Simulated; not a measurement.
Species: N I. Configuration: 1s1.5 2s2 2p3 3p0.5 (fractional occupations, a model configuration).

Method: scalar-relativistic Kohn-Sham, SOGGA, spin-unpolarised, spherical densities, finite nucleus; Fermi nuclear charge, rms radius 2.5582 fm; computed with a radial shooting solver on a logarithmic mesh with Libxc functionals.

Energy parts (eV):
| part | energy |
|---|---|
| total | -1275.227 |
| kinetic | 1272.164 |
| electron-nucleus | -3004.894 |
| Hartree | 605.229 |
| exchange-correlation | -147.727 |

Orbitals (lengths in bohr, moments of r in powers of bohr; r(max) is where P^2 peaks):
| orbital | occ. | eigenvalue (eV) | r(max) |
|---|---|---|---|
| 1s | 1.5 | -416.2748 | 0.1464 |
| 2s | 2 | -24.8557 | 0.9617 |
| 2p | 3 | -13.2027 | 0.8711 |
| 3p | 0.5 | -0.8017 | 8.147 |

The highest occupied level is 3p at -0.802 eV. The electron density at the nucleus is 168 e/bohr^3 (large components only). The density falls to 0.001 e/bohr^3 at r = 3.19 bohr.

The calculation behind this took 0.13 s (wall time) on one thread (processor not recorded).
